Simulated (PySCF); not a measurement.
Field gradients from PBE0/pcSseg-1 densities (PySCF, non-relativistic) at GFN2-xTB geometries, isolated species, one conformer each; χzz is the principal value of largest magnitude, with Q(14N) = 0.02044 b, Q(17O) = −0.0256 b, Q(35Cl) = −0.0817 b. GFN2-xTB bond lengths can be off by several hundredths of an ångström, more for odd bonds, and the gradients follow them. The basis is small and wasn't made for field gradients, so the couplings can be 20 % off.

Problem. These 14N couplings (χzz in MHz, η) are listed in rising order: (-6.004, 0.06); (-5.555, 0.00); (-4.600, 0.19); (-4.286, 0.10); (-3.907, 0.41); (-2.376, 0.81). Assign them to: the nitrogen bonded to 2 C and P of `[SiH3]C/P=P/N1CCCC1`; the cyano nitrogen of `C#C[Si@@H]1C[SiH2]C[Si@@H](C#N)C1`; the nitrogen bridging silicon atoms of `F[Si]([SiH3])([SiH3])N[SiH3]`; the amide nitrogen of `NC(=O)[C@@H]1CC(=O)CO1`; N6 (three-coordinate ring nitrogen) in `[CH3:1][n:2]1[cH:3][c:4]([F:5])[n+:6]([CH3:7])[n:8]1`; the secondary amine nitrogen of `CCNCC(C)C`.

Solution. -6.004 MHz, η 0.06: the secondary amine nitrogen of `CCNCC(C)C`; -5.555 MHz, η 0.00: the cyano nitrogen of `C#C[Si@@H]1C[SiH2]C[Si@@H](C#N)C1`; -4.600 MHz, η 0.19: the nitrogen bonded to 2 C and P of `[SiH3]C/P=P/N1CCCC1`; -4.286 MHz, η 0.10: the amide nitrogen of `NC(=O)[C@@H]1CC(=O)CO1`; -3.907 MHz, η 0.41: the nitrogen bridging silicon atoms of `F[Si]([SiH3])([SiH3])N[SiH3]`; -2.376 MHz, η 0.81: N6 (three-coordinate ring nitrogen) in `[CH3:1][n:2]1[cH:3][c:4]([F:5])[n+:6]([CH3:7])[n:8]1`.

Problem. These 17O couplings (χzz in MHz, η) are listed in rising order: (-10.00, 0.32); (-7.624, 0.25); (9.469, 0.04); (12.02, 0.50); (12.54, 0.56). Assign them to: the silyl ether oxygen of `CCO[Si@H](N)C#N`; O1 (aldehyde oxygen) in `[O:1]=[CH:2][c:3]1[cH:4][cH:5][c:6]([S:7](=[O:8])(=[O:9])[Cl:10])[s:11]1`; the sulfonyl oxygen of `O=S(=O)(Cl)CC(F)(F)F`; O1 (aldehyde oxygen) in `[O:1]=[CH:2][c:3]1[cH:4][cH:5][s:6][c:7]1[S:8](=[O:9])(=[O:10])[Cl:11]`; O3 (amide oxygen) in `[NH2:1][C:2](=[O:3])[C@@H:4]1[CH2:5][C:6](=[O:7])[CH2:8][O:9]1`.

Solution. -10.00 MHz, η 0.32: the silyl ether oxygen of `CCO[Si@H](N)C#N`; -7.624 MHz, η 0.25: the sulfonyl oxygen of `O=S(=O)(Cl)CC(F)(F)F`; 9.469 MHz, η 0.04: O3 (amide oxygen) in `[NH2:1][C:2](=[O:3])[C@@H:4]1[CH2:5][C:6](=[O:7])[CH2:8][O:9]1`; 12.02 MHz, η 0.50: O1 (aldehyde oxygen) in `[O:1]=[CH:2][c:3]1[cH:4][cH:5][c:6]([S:7](=[O:8])(=[O:9])[Cl:10])[s:11]1`; 12.54 MHz, η 0.56: O1 (aldehyde oxygen) in `[O:1]=[CH:2][c:3]1[cH:4][cH:5][s:6][c:7]1[S:8](=[O:9])(=[O:10])[Cl:11]`.

Problem. These 35Cl couplings (χzz in MHz, η) are listed in rising order: (-76.52, 0.03); (-72.72, 0.11); (-69.20, 0.08). Assign them to: the vinyl chlorine of `C#CC(=O)/C(Cl)=C/[SiH2]C`; the chlorine bonded to S of `O=S(=O)(Cl)CC(F)(F)F`; the alkyl chlorine of `N#C[C@@H]1[C@H](Cl)CCC12CC2`.

Solution. -76.52 MHz, η 0.03: the alkyl chlorine of `N#C[C@@H]1[C@H](Cl)CCC12CC2`; -72.72 MHz, η 0.11: the vinyl chlorine of `C#CC(=O)/C(Cl)=C/[SiH2]C`; -69.20 MHz, η 0.08: the chlorine bonded to S of `O=S(=O)(Cl)CC(F)(F)F`.

All sites together:

```tsv
nucleus	site	Vzz (au)	η	χzz (MHz)
14N	the nitrogen bonded to 2 C and P of [SiH3]C/P=P/N1CCCC1	-0.958	0.19	-4.600
14N	the cyano nitrogen of C#C[Si@@H]1C[SiH2]C[Si@@H](C#N)C1	-1.157	0.00	-5.555
14N	the nitrogen bridging silicon atoms of F[Si]([SiH3])([SiH3])N[SiH3]	-0.813	0.41	-3.907
14N	the amide nitrogen of NC(=O)[C@@H]1CC(=O)CO1	-0.892	0.10	-4.286
14N	N6 (three-coordinate ring nitrogen) in [CH3:1][n:2]1[cH:3][c:4]([F:5])[n+:6]([CH3:7])[n:8]1	-0.495	0.81	-2.376
14N	the secondary amine nitrogen of CCNCC(C)C	-1.250	0.06	-6.004
17O	the silyl ether oxygen of CCO[Si@H](N)C#N	1.663	0.32	-10.00
17O	O1 (aldehyde oxygen) in [O:1]=[CH:2][c:3]1[cH:4][cH:5][c:6]([S:7](=[O:8])(=[O:9])[Cl:10])[s:11]1	-1.999	0.50	12.02
17O	the sulfonyl oxygen of O=S(=O)(Cl)CC(F)(F)F	1.268	0.25	-7.624
17O	O1 (aldehyde oxygen) in [O:1]=[CH:2][c:3]1[cH:4][cH:5][s:6][c:7]1[S:8](=[O:9])(=[O:10])[Cl:11]	-2.085	0.56	12.54
17O	O3 (amide oxygen) in [NH2:1][C:2](=[O:3])[C@@H:4]1[CH2:5][C:6](=[O:7])[CH2:8][O:9]1	-1.574	0.04	9.469
35Cl	the vinyl chlorine of C#CC(=O)/C(Cl)=C/[SiH2]C	3.788	0.11	-72.72
35Cl	the chlorine bonded to S of O=S(=O)(Cl)CC(F)(F)F	3.605	0.08	-69.20
35Cl	the alkyl chlorine of N#C[C@@H]1[C@H](Cl)CCC12CC2	3.986	0.03	-76.52
```

Run times: 12 timed runs behind this (PBE0/pcSseg-1 NMR shielding; inputs of 11 to 22 atoms) took 30 s to 1.7 min of wall time each (median 56 s), on one thread of various Arm Neoverse and Intel Xeon processors (where recorded). Some hosts were shared, so the times are rough.
